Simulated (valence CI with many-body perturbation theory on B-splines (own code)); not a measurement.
# Sg73+ in three bases

Computed by relativistic CI+MBPT: five valence electrons over a frozen Dirac-Fock core [Ar] 3d10, a basis of 9 s, 9 p, 8 d, 6 f, 3 g, 1 h functions for each j, with the one-electron correlation potential Σ1, the two-electron term Σ2, the three-electron term Σ3, Breit, model QED; selected CI, second order for the rest, scaled by the run's own slope (own B-spline code, finite nucleus).

The last digits are not significant, and no measured levels were compared; by estimate large intervals hold to a few tenths of a per cent, small ones and those within an open d or f shell to about a per cent. Among the levels kept, up to 700 cm⁻¹ of a level comes from second order outside the variational space, and about a tenth of that is noise between levels of different J, which matters for small intervals.

The reference run has the lowest level (4s^2 4p1/2^2 4p3/2) J=3/2 and an ionisation energy of 5681.38 eV. Its largest variational space holds 20000 state functions.

Levels are named by their leading jj configuration (3d3/2^4 stands for four electrons in 3d with j = 3/2), which in mixed levels can hold well under half, so a name can repeat and another be missing. Letters in brackets count levels of one name in rising energy.

Changed runs:
A. basis 6 s, 6 p, 5 d, 3 f, 1 g
B. basis 5 s, 5 p, 4 d, 2 f

Excitation energies of the reference run in cm⁻¹, and shifts in cm⁻¹:

| Level | Reference | A | B |
| --- | --- | --- | --- |
| (4s^2 4p1/2^2 4d3/2) J=3/2 | 2214430 | +136 | +991 |
| (4s^2 4p1/2^2 4d5/2) J=5/2 | 3362180 | +192 | +1188 |
| (4s^2 4p1/2 4p3/2^2) J=3/2 | 5446250 | -242 | -809 |
| (4s^2 4p1/2 4p3/2^2) J=5/2 | 5507120 | -95 | -284 |
| (4s^2 4p1/2 4p3/2^2) J=1/2 | 5607140 | -28 | +19 |
| (4s^2 4p1/2^2 4f5/2) J=5/2 | 5747500 | +945 | +3928 |
| (4s^2 4p1/2^2 4f7/2) J=7/2 | 6104840 | +1081 | +4147 |
| (4s 4p1/2^2 4p3/2^2) J=5/2 | 7017580 | -250 | -804 |
| (4s 4p1/2^2 4p3/2^2) J=1/2 | 7223510 | -96 | -159 |
| (4s 4p1/2^2 4p3/2^2) J=3/2 | 7236640 | -133 | -235 |
| (4s^2 4p1/2 4p3/2 4d3/2) J=5/2 [a] | 7642310 | -128 | -35 |
| (4s^2 4p1/2 4p3/2 4d3/2) J=3/2 [a] | 7656480 | -163 | -144 |
| Ionisation energy (eV) | 5681.38 | -0.06 | -0.21 |

Timing: 3 timed runs behind this took 53 s to 1.8 min of wall time each, on one thread of Arm Neoverse N1. The hosts were shared with other jobs.
